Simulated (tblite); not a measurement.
Calculated harmonic vibrations of the isolated species, GFN2-xTB (tblite), most abundant isotopes, no scaling. This tight-binding method is rough: wavenumbers can miss measured ones by several per cent, in bad cases by 10 to 20. Modes of hydrogen on silicon can be 10 to 20 % off. One conformer each. Open shells enter through the occupations alone, without spin polarisation, and single modes of such species can be off by tens of per cent. Thermal functions are those of the rigid rotor and harmonic oscillator, without mixing of conformers.

Task: Order these by their heat capacity Cp at 500 K, highest first (J/(mol K)).
A. `CS[SiH2]/C=C\[SiH3]`
B. `FC1=NC=[C]C=N1` [radical]
C. `C#C[SiH]1N[SiH2]N1`
D. `O1P2OP3OP(O2)OP1O3`
E. `C1C([S])CC1=C` [radical]
F. `N1[SiH]N[SiH]1N` [radical]

Result: A (224.6), D (195.8), C (185.3), F (165.0), E (157.8), B (126.0).

```
             SMILES  atoms  mass (u)  symmetry number  modes under 300 cm⁻¹  ZPE (kJ/mol)  S translation (J/(mol K))  S rotation  S vibration  S spin      S     Cp
CS[SiH2]/C=C\[SiH3]     16    134.00                1                     8         289.6                      180.7       128.9        223.1     0.0  532.7  224.6
 O1P2OP3OP1OP(O2)O3     10    219.86               12                     5          76.6                      186.9       111.0        147.4     0.0  445.3  195.8
 C#C[SiH]1N[SiH2]N1     12    114.01                1                     6         193.6                      178.7       122.4        162.7     0.0  463.7  185.3
    N[SiH]1N[SiH]N1     11    104.01                1                     5         189.9                      177.5       117.5        128.8     5.8  429.7  165.0
      C=C1CC([S])C1     13     99.03                1                     3         270.7                      176.9       119.8        102.3     5.8  404.7  157.8
        Fc1nc[c]cn1      9     97.02                2                     1         140.5                      176.7       111.8         68.3     5.8  362.5  126.0
```

Entropies and Cp are for 500 K and 1 bar.

Run times: 6 timed runs behind this (GFN2-xTB harmonic vibrations; inputs of 9 to 16 atoms) took 0.16 to 0.75 s of wall time each (median 0.33 s), on one thread of various Arm Neoverse processors. The hosts were shared with other jobs, which can slow a run.
